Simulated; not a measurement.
Calculated with an electronic-structure code (gas phase, PBE0-D4/def2-TZVP geometries, no zero-point term in ΔE). CCSD(T)/CBS adds triple-zeta CCSD(T) − MP2 to the extrapolated MP2 energy (def2 sets, frozen cores). Functionals use def2-TZVPP. B3LYP here is the variant with VWN-RPA as its local correlation; programs differ in this. Scalar relativity is left out up to krypton. Each species was taken in one conformer, which may not be the lowest.

Consider the formal exchange of groups at the Si–C bond: `C=C(S)[SiH2]Cl` + `C=C[NH][Zn][CH3]` → `[CH3][Zn][SiH2]Cl` + `C=CNC(=C)S`.

`C=C(S)[SiH2]Cl`:

```xyz
10

C     1.352   -0.296   -0.431
C     0.174    0.302   -0.238
S    -0.302    1.847   -0.905
Si   -1.066   -0.527    0.880
Cl   -2.843   -0.820   -0.108
H     1.562   -1.261    0.017
H     2.142    0.145   -1.032
H     0.858    2.138   -1.522
H    -0.514   -1.842    1.277
H    -1.363    0.315    2.062
```

`C=C[NH][Zn][CH3]`:

Cartesian coordinates in Å:
```
C 1.692 0.947 -1.135
C 1.127 -0.158 -1.635
N 0.091 -0.876 -1.091
Zn -0.771 -0.469 0.479
C -1.697 -0.072 2.117
H 2.507 1.431 -1.653
H 1.360 1.396 -0.202
H 1.514 -0.550 -2.575
H -0.171 -1.676 -1.642
H -2.639 -0.622 2.175
H -1.090 -0.344 2.983
H -1.924 0.994 2.179
```

`[CH3][Zn][SiH2]Cl`:

```xyz
9

C     0.507   -0.260   -2.150
Zn    0.127    0.036   -0.262
Si   -0.375    0.359    2.045
Cl   -1.868   -0.992    2.585
H     1.578   -0.401   -2.314
H     0.180    0.592   -2.751
H    -0.012   -1.150   -2.514
H     0.762    0.107    2.974
H    -0.901    1.710    2.387
```

`C=CNC(=C)S`:

```xyz
13

C     1.546    0.673    1.823
C     0.844   -0.081    0.978
N    -0.032    0.400    0.031
C    -0.717   -0.323   -0.925
C    -1.139    0.207   -2.078
S    -1.011   -2.035   -0.618
H     1.480    1.756    1.826
H     2.212    0.208    2.534
H     0.930   -1.161    0.987
H    -0.049    1.399   -0.103
H    -0.846    1.210   -2.370
H    -1.786   -0.350   -2.737
H    -1.433   -1.902    0.653
```

CCSD(T)/CBS gives +59.2 kJ/mol.

Q: Another level gave +47.6 kJ/mol. Which?
A. ωB97X-V/def2-TZVPP
B. PBE0/def2-TZVPP
C. MP2/def2-TZVPP
D. B3LYP/def2-TZVPP

A: A. ωB97X-V 47.6, B3LYP 40.3, MP2/def2-TZVPP 66.8, PBE0 32.4 kJ/mol.

Largest T1 diagnostic among the species: 0.014.

The D4 term adds +4.2 kJ/mol with B3LYP and +2.2 kJ/mol with PBE0; it sums over pairs of atoms, weighted by their polarisabilities, and B3LYP, whose exchange is more repulsive, gets the larger term. From PBE to PBE0 (25 % exact exchange), in def2-TZVPP and without D4, ΔE moves by +3.8 kJ/mol.

Wall times of runs on species here (9 to 13 atoms): PBE0-D4/def2-TZVPP single point (4 runs), 2.1 to 3.8 s each; wB97X-V/def2-TZVPP single point (4 runs), 5.5 to 10 s each; PBE0-D4/def2-TZVP relaxation (4 runs), 26 to 32 s each; PBE0-D4/def2-TZVP vibrational analysis (3 runs), 2.1 to 3 min each; CCSD(T)/def2-TZVPP single point (2 runs), 2.5 to 2.8 min each. They ran on 4 threads of various AMD EPYC, Arm Neoverse and Intel Xeon processors. The hosts were shared, so the times are rough. The program was a development build.
